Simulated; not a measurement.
C4H10Si can be A, `[SiH3]C1CCC1`, or B, `C[Si]C(C)C`.

Isolated molecules relaxed with PBE0-D4/def2-TZVP; ΔE leaves out vibrations. CBS: MP2 limit from def2 TZ/QZ plus the TZ coupled-cluster correction, frozen cores. Functionals use def2-TZVPP. B3LYP here is the variant with VWN-RPA as its local correlation; programs differ in this. One conformer a species, not always the lowest.

Q: Which isomer does CCSD(T)/CBS put lower? Give the gap. (An estimate is asked.)

A: the program gave: A, by 9.1 kcal/mol.

Q: Give E(B) − E(A) in kcal/mol with HF/def2-TZVPP, LDA (SPW92), CCSD/def2-TZVPP, PBE-D4, MP2/def2-TZVPP, B3LYP, r2SCAN-D4. (An estimate is asked.)

A: Computed: HF/def2-TZVPP 12.2, LDA (SPW92) 11.0, CCSD/def2-TZVPP 9.6, PBE-D4 8.4, MP2/def2-TZVPP 11.8, B3LYP 7.7, r2SCAN-D4 10.4. None reverses the order clearly.

Q: Does the order hold for the free energy at 298.15 K (harmonic terms from PBE0-D4)? (Estimate.)

A: Computed: Yes: G(B) − G(A) = +9.5 kcal/mol, for one conformer each.

Largest T1 diagnostic: 0.011.

Leaving LDA and LC-ωPBE aside and taking each functional with its dispersion term where it has one, the values, not all of them listed here, spread over 8.2 kcal/mol, from BLYP-D4 to ωB97X-V. LDA lies +2.3 kcal/mol from PBE without D4. From BLYP to BHLYP (50 % exact exchange), in def2-TZVPP and without D4, E(B) − E(A) moves by +4.6 kcal/mol.

Wall-clock times of runs on species here (15 atoms): BLYP-D4/def2-TZVPP single point (2 runs), 3 to 3.2 s each; PBE0-D4/def2-TZVPP single point (2 runs), 4 to 5 s each; wB97X-V/def2-TZVPP single point (2 runs), 11 to 12 s each; CCSD(T)/def2-TZVPP single point (2 runs), 15 to 18 min each. They ran on 4 threads of Arm Neoverse V1 or Arm Neoverse V2. The hosts were shared with other jobs. The program was a development build.
